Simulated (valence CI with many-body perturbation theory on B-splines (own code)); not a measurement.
## Ra XXXIX: magnetic and hyperfine properties of the levels

Calculated by valence CI with perturbative core correlation (CI+MBPT): four valence electrons over a frozen Dirac-Fock core [Kr] 4d10, radial functions for each j: 7 s, 7 p, 7 d, 7 f, 4 g, 2 h, with the one-electron correlation potential Σ1, the two-electron term Σ2, the three-electron term Σ3, Breit, model QED; selected CI, second order for the rest, scaled by the run's own slope (own B-spline code, finite nucleus).

No measured spectrum was set against this ion. As an estimate, large intervals hold to a few tenths of a per cent, small ones and those within an open d or f shell to about a per cent. Excitations out of the core, of the other parity, are not computed and may begin above about 227 eV (a cautious bound); beyond it only levels of the ground parity were kept, without lifetimes.

A/g_I is the dipole constant over the nuclear g factor μ/I (μ in nuclear magnetons, uniformly magnetised nucleus), B/Q the quadrupole constant per barn. Both hold the static response of the core; the bare values leave it out. Large factors of s and p1/2 electrons are usually good to 5 to 10 %; those of open d and f shells near neutrality can be off by tens of per cent, and small factors of p3/2, d and f electrons come from cancelling terms and can be off by a factor of two or in sign, in half-filled shells by more. B is blank for J = 1/2, where it vanishes, and for nearly pure S terms. Energies count from the lowest level. Levels with J = 0 are left out.

Levels are named by their leading jj configuration (3d3/2^4 stands for four electrons in 3d with j = 3/2), which in mixed levels can hold well under half, so a name can repeat and another be missing. Letters in brackets count levels of one name in rising energy.

```csv
Level,E (cm⁻¹),g,A/g_I (MHz),A/g_I bare,B/Q (MHz/b),B/Q bare
(4f5/2^4) J=4,0.0,0.720,10500,9990,-6510,-5950
(4f5/2^4) J=2,43531,0.872,9640,9600,6610,6060
(4f5/2^3 4f7/2) J=5 [a],61770,0.927,7860,7830,-4850,-4460
(4f5/2^3 4f7/2) J=4 [a],90878,0.975,8020,8190,-7480,-6800
(4f5/2^3 4f7/2) J=6 [a],92547,0.996,7300,7470,-1540,-1450
(4f5/2^3 4f7/2) J=1 [a],96414,0.208,19300,17800,1550,1400
(4f5/2^3 4f7/2) J=7,104090,1.014,7260,7500,3490,3090
(4f5/2^3 4f7/2) J=3 [a],107940,1.008,7470,7700,-5050,-4600
(4f5/2^3 4f7/2) J=2 [a],110750,0.734,10900,10500,-3790,-3410
(4f5/2^3 4f7/2) J=8,111380,1.027,7180,7450,8780,7840
(4f5/2^3 4f7/2) J=3 [b],115340,1.026,6630,6840,6690,6110
(4f5/2^3 4f7/2) J=2 [b],121030,1.415,2000,3160,-2210,-2110
(4f5/2^3 4f7/2) J=5 [b],136450,1.098,6020,6440,-360,-477
(4f5/2^2 4f7/2^2) J=6 [a],151970,0.963,7110,7140,-1080,-980
(4f5/2^3 4f7/2) J=4 [b],155530,1.188,4760,5370,11100,10100
(4f5/2^2 4f7/2^2) J=7 [a],165600,1.039,6430,6670,1450,1260
(4f5/2^2 4f7/2^2) J=8 [a],175600,1.070,6230,6560,5320,4720
(4f5/2^3 4f7/2) J=1 [b],178090,1.490,-1310,-215,3170,2870
(4f5/2^3 4f7/2) J=4 [c],181370,1.094,5820,6200,-2050,-1940
(4f5/2^2 4f7/2^2) J=4 [a],184000,1.035,6970,7250,-5930,-5380
(4f5/2^2 4f7/2^2) J=2 [a],187230,1.129,5300,5750,4180,3820
(4f5/2^2 4f7/2^2) J=5 [a],189250,1.131,5470,5950,5060,4570
(4f5/2^2 4f7/2^2) J=3 [a],189850,0.940,7630,7620,-5040,-4590
(4f5/2^2 4f7/2^2) J=5 [b],192890,1.124,5210,5640,6190,5560
(4f5/2^2 4f7/2^2) J=2 [b],193290,1.181,3330,3760,680,547
(4f5/2^3 4f7/2) J=6 [b],194060,1.127,5920,6440,6510,5790
(4f5/2^2 4f7/2^2) J=1 [a],198050,1.025,7270,7540,-874,-819
(4f5/2^2 4f7/2^2) J=3 [b],199280,1.233,3820,4510,175,123
(4f5/2^2 4f7/2^2) J=9,205250,1.037,6610,6860,15700,14300
(4f5/2^2 4f7/2^2) J=8 [b],206240,1.009,6940,7120,8230,7520
(4f5/2^2 4f7/2^2) J=4 [b],210590,1.176,4070,4570,1580,1340
(4f5/2^2 4f7/2^2) J=5 [c],212210,1.067,6650,7020,-2560,-2330
(4f5/2^2 4f7/2^2) J=2 [c],212230,1.143,5530,6070,1620,1490
(4f5/2^2 4f7/2^2) J=6 [b],217360,1.046,6470,6740,497,421
(4f5/2^2 4f7/2^2) J=2 [d],217510,0.907,8900,8910,1200,1140
(4f5/2^2 4f7/2^2) J=7 [b],226590,1.058,6590,6920,4290,3880
(4f5/2^2 4f7/2^2) J=3 [c],232810,1.135,5160,5620,5230,4740
(4f5/2^2 4f7/2^2) J=6 [c],233830,1.061,6460,6790,-1810,-1680
```

Cost: the calculation behind this took 3.3 min (wall time) on one thread of Intel Xeon at 2.3 GHz. The host was shared with other jobs.
